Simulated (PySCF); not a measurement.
## Electron correlation in Ds(98+) (darmstadtium, charge +98)

Starting occupation: [Ne] 3s2. Computed with PySCF 2.14 in an uncontracted even-tempered set (16 s from 17 bohr⁻², ratio 2.6; 15 p from 23 bohr⁻², ratio 2.6; 6 d from 23 bohr⁻², ratio 2.8; 4 f from 310 bohr⁻², ratio 2.8), with X2C-1e with screened-nucleus spin-orbit coupling, Gaussian nucleus. Frozen: 1s2; 10 electrons correlated; the 46 highest virtual spinors left out.

MP2 pair energies summed by pair of shells (mhartree):

```
       pair   energy  share (%)
3s1/2-3s1/2  -125.34       21.0
2p1/2-2p3/2  -117.05       19.6
2p3/2-2p3/2  -108.56       18.2
2p3/2-3s1/2   -66.00       11.1
2p3/2-2s1/2   -53.12        8.9
2p1/2-2s1/2   -38.17        6.4
2p1/2-2p1/2   -32.07        5.4
2p1/2-3s1/2   -24.82        4.2
2s1/2-2s1/2   -17.86        3.0
2s1/2-3s1/2   -13.82        2.3
```

Total MP2 correlation energy: -596.81 mhartree.

The virtual space was cut to 54 spinors, which keep -505.79 of the -596.81 mhartree of MP2 correlation.

```json
{"level": "CCSD", "correlation energy (mhartree)": "-550.63"}
{"level": "(T)", "correlation energy (mhartree)": "-0.56"}
{"level": "CCSD(T)", "correlation energy (mhartree)": "-551.19"}
```

Diagnostics: T1 = 4.0e-05, largest double amplitude 0.073.

Cost of the coupled-cluster step: 19 s of wall time on 1 thread of AMD EPYC 7R13 Processor (shared host), for 10 occupied and 54 virtual spinors.

Iterations:

```
Init t2, MP2 energy = -0.505792337623536
CCSD nocc = 10, nmo = 64
Init t2, MP2 energy = -0.505792337623536
Init E_corr(GCCSD) = -0.505792337623536
cycle = 1  E_corr(GCCSD) = -0.53421217077029  dE = -0.0284198331  norm(t1,t2) = 0.0164648
cycle = 2  E_corr(GCCSD) = -0.544487431758324  dE = -0.010275261  norm(t1,t2) = 0.0061796
cycle = 3  E_corr(GCCSD) = -0.550635200585189  dE = -0.00614776883  norm(t1,t2) = 0.00232149
cycle = 4  E_corr(GCCSD) = -0.55063091800149  dE = 4.2825837e-06  norm(t1,t2) = 1.17205e-06
cycle = 5  E_corr(GCCSD) = -0.550631046604761  dE = -1.28603271e-07  norm(t1,t2) = 8.75577e-08
cycle = 6  E_corr(GCCSD) = -0.550631086221703  dE = -3.96169411e-08  norm(t1,t2) = 4.1158e-08
cycle = 7  E_corr(GCCSD) = -0.550631105465194  dE = -1.92434914e-08  norm(t1,t2) = 2.68763e-08
cycle = 8  E_corr(GCCSD) = -0.550631161271168  dE = -5.5805974e-08  norm(t1,t2) = 1.99423e-08
cycle = 9  E_corr(GCCSD) = -0.550631153252956  dE = 8.01821176e-09  norm(t1,t2) = 2.3371e-10
GCCSD converged
E(GCCSD) = -29515.63824703535  E_corr = -0.5506311532529561
```

The coupled-cluster values are those of the cut space; adding the MP2 remainder, -91.02 mhartree, estimates the full space.

At this charge the one-electron X2C treatment keeps the bare 1/r₁₂, with no two-electron picture change or Breit term. The effect here is smaller than on the frozen 1s shell.
